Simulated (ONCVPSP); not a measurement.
germanium ONCV: all-electron and pseudo phase curves

ONCVPSP 4.0.1 input, shortened (lines: element, Z, core and valence counts, functional; n l f; lmax; l rc ep ncon nbas qcut; lloc lpopt rc5 dvloc0; l nproj debl; icmod fcfact rcfact), PBE, scalar-relativistic:

```
  Ge 32.00    3    5        4      upf
    1    0    2.00
    2    0    2.00
    2    1    6.00
    3    0    2.00
    3    1    6.00
    3    2   10.00
    4    0    1.00
    4    1    3.00
    2
    0    1.00    0.00    4    7   10.30
    1    1.10    0.00    5   10    9.70
    2    1.00    0.00    5    9   14.10
    2    5    1.00    0.00
    0    2    2.90
    1    2    0.80
    2    0    0.90
    1    0.60    0.00
```

The phase is arctan(r·R′/R) of the radial function R(r), unwrapped; energies in Ha, scanned from -8 to 5 Ha. A pole is an energy at which the radial function vanishes at the test radius. The pseudo phase is shifted by a multiple of π to meet the all-electron one at the reference energy, and phase errors are pseudo minus all-electron; the curves can meet again beyond the range given. Levels narrower than the energy grid can be missing from the lists of poles.

```json
{"channel": "s", "radius (bohr)": "1.01", "reference energy (Ha)": "-0.47", "poles, all-electron": "-5.00", "poles, pseudo": "-4.99", "unbroken range about the reference energy with phases within 0.05 rad": "below 3.5", "phase error 1 Ha above the reference energy (rad)": "+0.001"}
{"channel": "p", "radius (bohr)": "1.11", "reference energy (Ha)": "-0.17", "poles, all-electron": "-3.49", "poles, pseudo": "-3.50", "unbroken range about the reference energy with phases within 0.05 rad": "the whole range", "phase error 1 Ha above the reference energy (rad)": "+0.000"}
{"channel": "d", "radius (bohr)": "1.01", "reference energy (Ha)": "-1.14", "poles, all-electron": "0.35", "poles, pseudo": "0.47", "unbroken range about the reference energy with phases within 0.05 rad": "-2.5 to 1.8", "phase error 1 Ha above the reference energy (rad)": "+0.009"}
```

Note: ghosts flagged at negative energy: s at -447.2 eV; no localised positive-energy state flagged. A true bound ghost makes a file unfit for plane-wave use.

Phases in the p channel:

| E (Ha) | all-electron | pseudo |
| --- | --- | --- |
| -7.96 | 1.151 | 1.151 |
| -7.60 | 1.117 | 1.117 |
| -7.24 | 1.074 | 1.074 |
| -6.88 | 1.014 | 1.014 |
| -6.52 | 0.929 | 0.929 |
| -6.16 | 0.795 | 0.795 |
| -5.80 | 0.564 | 0.564 |
| -5.44 | 0.136 | 0.136 |
| -5.08 | -0.493 | -0.493 |
| -4.72 | -0.997 | -0.997 |
| -4.36 | -1.278 | -1.278 |
| -4.00 | -1.437 | -1.437 |
| -3.64 | -1.539 | -1.539 |
| -3.28 | -1.611 | -1.611 |
| -2.92 | -1.667 | -1.667 |
| -2.56 | -1.714 | -1.714 |
| -2.20 | -1.756 | -1.756 |
| -1.84 | -1.794 | -1.794 |
| -1.48 | -1.832 | -1.832 |
| -1.12 | -1.871 | -1.871 |
| -0.76 | -1.912 | -1.912 |
| -0.40 | -1.956 | -1.956 |
| -0.04 | -2.007 | -2.007 |
| 0.32 | -2.065 | -2.065 |
| 0.68 | -2.134 | -2.134 |
| 1.04 | -2.219 | -2.218 |
| 1.40 | -2.324 | -2.324 |
| 1.76 | -2.457 | -2.457 |
| 2.12 | -2.626 | -2.627 |
| 2.48 | -2.836 | -2.837 |
| 2.84 | -3.080 | -3.082 |
| 3.20 | -3.337 | -3.339 |
| 3.56 | -3.576 | -3.579 |
| 3.92 | -3.778 | -3.782 |
| 4.28 | -3.939 | -3.943 |
| 4.64 | -4.065 | -4.069 |
| 5.00 | -4.164 | -4.168 |

Run time: the ONCVPSP run behind this took 3.5 s of wall time on one thread (processor not recorded).
